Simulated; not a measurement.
Results of a calculation; reference values are marked as such.
All-electron atom: the thorium ion Th78+ in [Ne] 3s2 (the NIST ground configuration).

Level of theory: Dirac Kohn-Sham, PBE, spin-unpolarised, spherical densities, point nucleus (a radial shooting solver on a logarithmic mesh with Libxc functionals).

Energy parts (eV):
part                       energy
total                  -493055.84
kinetic                 632633.96
electron-nucleus      -1154150.46
Hartree                  33706.29
exchange-correlation     -5245.63

Orbitals (lengths in bohr, moments of r in powers of bohr; <r^-3> diverges for s and p1/2; r(max) is where P^2 peaks):
\begin{tabular}{lrrrrrr}
orbital & occ. & eigenvalue (eV) & <r^-3> & <r> & r(max) & <r^4> \\ \hline
1s1/2 & 2 & -117534.9 & - & 0.01407 & 0.008431 & 2.186e-07 \\
2s1/2 & 2 & -27639.54 & - & 0.05767 & 0.04982 & 0.00002828 \\
2p1/2 & 2 & -27007.25 & - & 0.04679 & 0.03571 & 0.00001614 \\
2p3/2 & 4 & -23470.33 & 33730 & 0.05639 & 0.04423 & 0.00002884 \\
3s1/2 & 2 & -11312.28 & - & 0.1406 & 0.1345 & 0.0007631 \\
3p1/2 & 0 & -11090.44 & - & 0.1308 & 0.1238 & 0.0006206 \\
3p3/2 & 0 & -10113.91 & 10160 & 0.1450 & 0.1385 & 0.0009028 \\
4s1/2 & 0 & -6067.171 & - & 0.2618 & 0.2663 & 0.008310 \\
\end{tabular}

The highest occupied level is 3s1/2 at -11312.3 eV. Summed over all electrons, <r^2> = 0.07493 bohr^2, which gives a Langevin (diamagnetic) susceptibility term of -0.0593 x 10^-6 cm^3/mol. For comparison, the ionisation energy in NIST's Atomic Spectra Database is 11340 eV (theoretical). In exact Kohn-Sham theory the highest level is minus the ionisation energy, but local and semilocal functionals leave it too shallow, through self-interaction and a potential that decays too fast; potentials with the right tail come closer. The density falls to 0.001 e/bohr^3 at r = 0.42 bohr.

Cost: the run behind this needed 0.05 s of wall time on one thread (processor not recorded).
